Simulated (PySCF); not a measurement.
sulfur hexafluoride (F6S), singlet, at a GFN2-xTB geometry.

Input for PySCF:
```python
from pyscf import gto, scf, ci

mol = gto.Mole()
mol.atom = '''
    F     0.60583172   -0.46165382   -1.39611638
    S     0.00000000    0.00000000    0.00000000
    F     1.29819968   -0.54124302    0.74231451
    F    -0.69061044   -1.42240255    0.17066190
    F    -1.29819968    0.54124302   -0.74231451
    F     0.69061044    1.42240255   -0.17066190
    F    -0.60583172    0.46165382    1.39611638
'''
mol.basis = 'sto-3g'
mol.verbose = 5
mol.build()

mf = scf.RHF(mol)
mf.kernel()

myci = ci.CISD(mf)
myci.kernel()
print('E(CISD) = %.10f' % myci.e_tot)
mf.analyze()
```

What does this run give for the total energy, SCF-reference dipole moment, number of basis functions, nuclear repulsion energy, SCF-reference HOMO energy, SCF-reference HOMO-LUMO gap?


The total energy comes out as -981.0847 Eh and the SCF-reference dipole moment comes out as 0.00 D. The number of basis functions is 39. The nuclear repulsion energy is 556.6052 Eh, the SCF-reference HOMO energy is -11.27 eV and the SCF-reference HOMO-LUMO gap comes out as 20.11 eV.
